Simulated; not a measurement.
Compare A (`C[O][Al]([CH3])[SiH3]`) with its isomer B (`CO[SiH2][AlH][CH3]`).

Program: an electronic-structure code. Geometries: PBE0-D4/def2-TZVP. ΔE: electronic, gas phase. CBS: MP2 limit from def2 TZ/QZ plus the TZ coupled-cluster correction, frozen cores. Functionals use def2-TZVPP. B3LYP here is the variant with VWN-RPA as its local correlation; programs differ in this. One conformer a species, not always the lowest.

(1) Which is lower in electronic energy at CCSD(T)/CBS, and by how much? (An estimate is asked.)

(2) Give E(B) − E(A) in kJ/mol with HF/def2-TZVPP, ωB97M-V, B3LYP-D4, CCSD(T)/def2-TZVPP, PBE-D4, PBE0-D4, r2SCAN-D4. (Estimate.)

Largest T1 diagnostic: 0.013.

Results:

(1) The calculation gave: A, by 72.6 kJ/mol.

(2) The calculation gave: HF/def2-TZVPP 66.4, ωB97M-V 72.3, B3LYP-D4 73.6, CCSD(T)/def2-TZVPP 74.5, PBE-D4 75.1, PBE0-D4 73.0, r2SCAN-D4 76.4. None reverses the order clearly.

In def2-TZVPP, CCSD(T) changes the Hartree–Fock value by +8.1 kJ/mol (the triples alone add +0.9 kJ/mol) and MP2 changes it by +8.4 kJ/mol.

Wall-clock times of runs on species here (14 atoms): PBE-D4/def2-TZVPP single point (2 runs), 3.3 to 4 s each; CCSD(T)/def2-TZVPP single point (2 runs), 7.6 to 17 min each. They ran on 4 threads of Arm Neoverse V1 or Intel Xeon Platinum 8259CL. The hosts were shared with other jobs. The program was a development build.
